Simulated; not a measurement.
Task: All-electron calculation, scalar-relativistic Kohn-Sham, PBE, spin-unpolarised, spherical densities, point nucleus. Program: a radial shooting solver on a logarithmic mesh with Libxc functionals. Each species is in its NIST ground configuration. Rank Ra+, Fr+, Tl+, Pa+, Bi+, Th+, Ac+, U+, Po+, Rn+, At+, Pb+ by mean radius of the outermost orbital (bohr), largest first.

Result: Ra+ 4.30, Ac+ 3.93, Pa+ 3.76, Th+ 3.71, U+ 3.69, Pb+ 3.02, Bi+ 2.80, Po+ 2.62, At+ 2.48, Tl+ 2.39, Rn+ 2.35, Fr+ 2.24.

Time and hardware: 24 timed runs behind this took 0.21 to 0.26 s of wall time each (median 0.23 s), on one thread (processor not recorded).
